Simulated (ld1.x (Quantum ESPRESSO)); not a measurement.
**gadolinium (Gd) TM: all-electron and pseudo phase curves**

ld1.x (Quantum ESPRESSO) 7.5 input, shortened:

```
&input
   title='Gd', zed=64., rel=1, dft='PBESOL', iswitch=3,
   config='[Xe] 4f7 5d1 6s1 6p1'
 /
 &inputp
   pseudotype=2, tm=.true., lloc=2,
   nlcc=.true.
 /
3
5S  1  0   2.00   0.00  2.20  2.20  0.0
5P  2  1   6.00   0.00  2.65  2.65  0.0
5D  3  2   1.00   0.00  2.65  2.65  0.0
 &test
   configts(1)='5s2 5p6 5d1 6s1 6p1'
 /
```

Occupied shells without a wave of their own: 6p, 6s. They enter only through the test configuration that unscreens the potential, and ld1.x also counts them in the model core charge.

The phase is arctan(r·u′/u) with u = r·R(r), unwrapped; energies in Ry, scanned from -6 to 5 Ry. A pole is an energy at which the radial function vanishes at the test radius. The pseudo phase is shifted by a multiple of π to meet the all-electron one at the reference energy, and phase errors are pseudo minus all-electron; the curves can meet again beyond the range given. Levels narrower than the energy grid can be missing from the lists of poles.

Q: For each channel, where are the poles, and over which energies does the pseudopotential scatter like the atom?

A:

```csv
channel,radius (bohr),reference energy (Ry),"poles, all-electron","poles, pseudo",unbroken range about the reference energy with phases within 0.05 rad,phase error 1 Ry above the reference energy (rad)
s,2.89,-3.75,"-3.70, 2.51","-3.70, 3.09",below -0.8,+0.002
p,2.89,-2.10,"-1.94, 3.88","-1.94, 2.79",below -0.3,-0.010
d,2.89,-0.26,0.50,0.50,below 2.5,-0.001
```

The potential misses its own reference levels by up to 0.3 eV. ld1.x takes every shell without a wave as core, so the model core holds the 6p, 6s electrons as well and exchange and correlation see them twice. This cancels in the reference configuration, but the file is broken for other ones, and its errors say nothing about a proper core correction.

Phases in the s channel:

```json
{"E (Ry)": "-6.00", "all-electron": "1.411", "pseudo": "1.412"}
{"E (Ry)": "-5.48", "all-electron": "1.401", "pseudo": "1.401"}
{"E (Ry)": "-4.96", "all-electron": "1.386", "pseudo": "1.386"}
{"E (Ry)": "-4.44", "all-electron": "1.360", "pseudo": "1.361"}
{"E (Ry)": "-3.92", "all-electron": "1.208", "pseudo": "1.209"}
{"E (Ry)": "-3.40", "all-electron": "-1.732", "pseudo": "-1.731"}
{"E (Ry)": "-2.88", "all-electron": "-1.784", "pseudo": "-1.782"}
{"E (Ry)": "-2.36", "all-electron": "-1.824", "pseudo": "-1.821"}
{"E (Ry)": "-1.84", "all-electron": "-1.877", "pseudo": "-1.871"}
{"E (Ry)": "-1.32", "all-electron": "-1.963", "pseudo": "-1.948"}
{"E (Ry)": "-0.80", "all-electron": "-2.139", "pseudo": "-2.094"}
{"E (Ry)": "-0.28", "all-electron": "-2.650", "pseudo": "-2.461"}
{"E (Ry)": "0.24", "all-electron": "-3.816", "pseudo": "-3.461"}
{"E (Ry)": "0.76", "all-electron": "-4.359", "pseudo": "-4.212"}
{"E (Ry)": "1.28", "all-electron": "-4.545", "pseudo": "-4.466"}
{"E (Ry)": "1.80", "all-electron": "-4.637", "pseudo": "-4.581"}
{"E (Ry)": "2.32", "all-electron": "-4.695", "pseudo": "-4.648"}
{"E (Ry)": "2.84", "all-electron": "-4.739", "pseudo": "-4.694"}
{"E (Ry)": "3.36", "all-electron": "-4.779", "pseudo": "-4.731"}
{"E (Ry)": "3.88", "all-electron": "-4.819", "pseudo": "-4.763"}
{"E (Ry)": "4.40", "all-electron": "-4.869", "pseudo": "-4.796"}
{"E (Ry)": "4.92", "all-electron": "-4.940", "pseudo": "-4.834"}
```

The run behind this took 1.7 s (wall time) on one thread (processor not recorded).
